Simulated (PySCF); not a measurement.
V(NMe2)4, C8H24N4V, SMILES C[N]([V]([N](C)C)([N](C)C)[N](C)C)C, doublet (GFN2-xTB optimised geometry):

```
37

V     -0.233    -0.392     0.000
N     -0.648    -1.145    -1.563
C     -0.003    -0.691    -2.763
C     -1.547    -2.230    -1.823
H      0.635    -1.478    -3.201
H     -0.744    -0.406    -3.528
H      0.617     0.179    -2.541
H     -2.269    -1.971    -2.615
H     -1.011    -3.136    -2.158
H     -2.109    -2.471    -0.918
N      1.552    -0.392     0.000
C      2.446     0.696    -0.266
C      2.261    -1.590     0.348
H      2.999     1.004     0.639
H      3.197     0.420    -1.025
H      1.885     1.554    -0.643
H      2.984    -1.865    -0.438
H      2.829    -1.465     1.287
H      1.555    -2.413     0.473
N     -1.186     1.117     0.000
C     -2.578     1.077    -0.348
C     -0.745     2.453     0.270
H     -3.197     1.537     0.441
H     -2.776     1.627    -1.284
H     -2.895     0.041    -0.477
H     -0.781     3.089    -0.633
H     -1.379     2.938     1.032
H      0.281     2.437     0.646
N     -0.648    -1.146     1.563
C     -0.607    -0.359     2.763
C     -1.088    -2.485     1.821
H     -1.613    -0.236     3.200
H      0.028    -0.836     3.528
H     -0.199     0.629     2.541
H     -0.484    -2.959     2.613
H     -2.141    -2.513     2.157
H     -0.992    -3.089     0.916
```

Calculation: unrestricted CAM-B3LYP/def2-SVP (PySCF).

Problem. What are the frontier orbital energies (α orbitals alone; a β orbital can be the lowest empty one) and the dipole moment?

Solution. HOMO-2 -7.20 eV, HOMO-1 -7.19 eV, HOMO -5.85 eV, LUMO 1.06 eV, LUMO+1 1.30 eV; dipole moment 0.00 D.

On the same geometry unrestricted PBE/def2-SVP in PySCF 2.14.0 gives HOMO-2 -4.57 eV, HOMO-1 -4.03 eV, HOMO -2.66 eV, LUMO -0.91 eV, LUMO+1 -0.24 eV; dipole moment 0.00 D.

Meta-Löwdin charges at CAM-B3LYP/def2-SVP: V1 1.04, N2 -0.41, C3 -0.17, C4 -0.18, H5 0.08, H6 0.08, H7 0.09, H8 0.08, H9 0.08, H10 0.09, N11 -0.41, C12 -0.18, C13 -0.17, H14 0.08, H15 0.08, H16 0.09, H17 0.08, H18 0.08, H19 0.09, N20 -0.41, C21 -0.17, C22 -0.18, H23 0.08, H24 0.08, H25 0.09, H26 0.08, H27 0.08, H28 0.09, N29 -0.41, C30 -0.17, C31 -0.18, H32 0.08, H33 0.08, H34 0.09, H35 0.08, H36 0.08, H37 0.09.
